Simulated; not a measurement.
Polarisability of the germanium ion Ge2+, [Ar] 3d10 4s2, at imaginary frequency. Method: non-relativistic Kohn-Sham, LDA (Slater exchange, VWN5 correlation), spin-polarised, spherical densities, point nucleus; computed with a radial shooting solver on a logarithmic mesh with Libxc functionals. Response by self-consistent Sternheimer equations with the Hartree and adiabatic LDA kernel.

w (hartree),alpha1(iw) (bohr^3),alpha2(iw) (bohr^5)
0.00266,10.44,31.37
0.0143,10.43,31.35
0.0360,10.37,31.29
0.0697,10.19,31.10
0.118,9.749,30.62
0.186,8.893,29.59
0.280,7.528,27.62
0.413,5.785,24.25
0.605,4.031,19.35
0.892,2.605,13.51
1.35,1.605,8.073
2.12,0.9478,4.098
3.59,0.5120,1.750
6.94,0.2205,0.5831
17.5,0.05426,0.1132

Static values: alpha1 = 10.44 bohr^3 (1.547 angstrom^3; uncoupled 18.35), alpha2 = 31.37 bohr^5, alpha3 = 174.5 bohr^7. C6 = 40.51, C8 = 750.7, triple-dipole C9 = 297.7 atomic units. One-pole (London) frequency 4 C6 / (3 alpha1^2) = 0.495 hartree, against 1.072 for minus the highest occupied eigenvalue. The dipole shielding factor is 0.937, as the force sum rule N/Z = 0.938 demands.

The run behind this needed 0.69 s of wall time on one thread (processor not recorded).
